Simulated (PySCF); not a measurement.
Two-photon absorption: `O=c1cccc(O)cc1`, C7H6O2

Cartesian coordinates in Å; atom numbers follow the order of the lines, from 1:
```xyz
15

O    -2.9495    0.8140    0.5316
C    -1.8089    0.4272    0.2982
C    -1.5871   -0.9094   -0.2268
C    -0.4442   -1.5559   -0.5602
C     0.8985   -1.1281   -0.4997
C     1.3919    0.0758   -0.0788
O     2.7417    0.2031   -0.1320
C     0.6412    1.1910    0.4022
C    -0.6899    1.3346    0.5578
H    -2.5184   -1.4474   -0.3599
H    -0.5629   -2.5657   -0.9354
H     1.6481   -1.8365   -0.8262
H     3.0213    1.0731    0.1805
H     1.2521    2.0471    0.6810
H    -1.0384    2.2852    0.9458
```

Theory: PySCF 2.14.0, TDDFT CAM-B3LYP/def2-SVPD excited states, vertical, gas phase. Geometry: GFN2-xTB.

Give the one- and two-photon strengths of the lowest singlets.

δ for parallel linear polarisation; σ at the peak of a Lorentzian of half width 0.1 eV, single beam; Ω is circular over linear.
```
state  E (eV)      f  photon λ (nm)  δ (au)  σ (GM)     Ω                                  main
   S1    3.75  0.085            661    8.13    0.04  1.02                        HOMO→LUMO 0.98
   S2    3.90  0.000            637    <0.1    0.00     –  HOMO−1→LUMO+1 0.57, HOMO−1→LUMO 0.40
   S3    4.34  0.000            571    0.11    0.00  1.50  HOMO−1→LUMO 0.58, HOMO−1→LUMO+1 0.39
   S4    4.49  0.177            553     140    1.03  0.28    HOMO→LUMO+1 0.86, HOMO−2→LUMO 0.12
   S5    5.88  0.002            421    18.7    0.24  1.50                      HOMO→LUMO+2 0.93
```

Among these, the strongest one-photon state is S4, the strongest two-photon state S4, with a dipole change of 1.2 D (relaxed, norm of the difference vector).

The PySCF run behind this (15 atoms in its input) took 51 s (wall time) on one thread of Arm Neoverse V2. The host was shared with other jobs.
